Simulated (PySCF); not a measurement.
## A survey of ¹⁷O NMR shifts

Averaged over atoms made equivalent by symmetry, fast rotation or ring inversion, one computed conformer, gas phase, no relativistic terms. GIAO PBE0/pcSseg-1 shieldings; geometry from GFN2-xTB; PySCF.

Shieldings were converted by a linear fit to measured shifts: ¹⁷O: δ = 266.70 − 0.911σ (rms 10.7 ppm, 155 shifts, 12.2 ppm with the 3 outliers that the fit left out vs liquid water, solution or neat liquid). A few per cent of atoms miss by over 2 rms, more outside the fitted compound classes.

Task: Give the ¹⁷O shifts of `O=C=C(C=O)S[SiH2]S[SiH3]`, `C[Si@@H]([SiH3])O[SiH2][SiH3]`, `C[Si@@H]([SiH3])[SiH2][SiH2]O`, `[SiH3]OC([SiH3])([SiH3])[SiH3]`.

Result: 
```
                                                 compound             environment  δ (ppm)
[O:1]=[C:2]=[C:3]([CH:4]=[O:5])[S:6][SiH2:7][S:8][SiH3:9]     O5: aldehyde oxygen    466.8
[O:1]=[C:2]=[C:3]([CH:4]=[O:5])[S:6][SiH2:7][S:8][SiH3:9]     O1: carbonyl oxygen    333.2
                            C[Si@@H]([SiH3])O[SiH2][SiH3]   oxygen bonded to 2 Si    -31.9
                            C[Si@@H]([SiH3])[SiH2][SiH2]O  oxygen bonded to Si, H    -38.4
                           [SiH3]OC([SiH3])([SiH3])[SiH3]  oxygen bonded to C, Si    -45.0
```

Task: Order these by ¹⁷O shift, lowest first.
A. C[Si@H](O)[SiH]([SiH3])[SiH3]
B. FC[C@@H]1C[C@@H](F)O1
C. [SiH3]O[C@@H]([SiH3])[SiH2][SiH3]

Result: C (-47.4 ppm, oxygen bonded to C, Si), A (-15.0 ppm, oxygen bonded to Si, H), B (61.7 ppm, ether oxygen).

Time and hardware: 7 timed runs behind this (PBE0/pcSseg-1 NMR shielding; inputs of 13 to 18 atoms) took 20 to 49 s of wall time each (median 32 s), on one thread of Arm Neoverse V1 or Arm Neoverse V2. The hosts were shared with other jobs, which can slow a run.
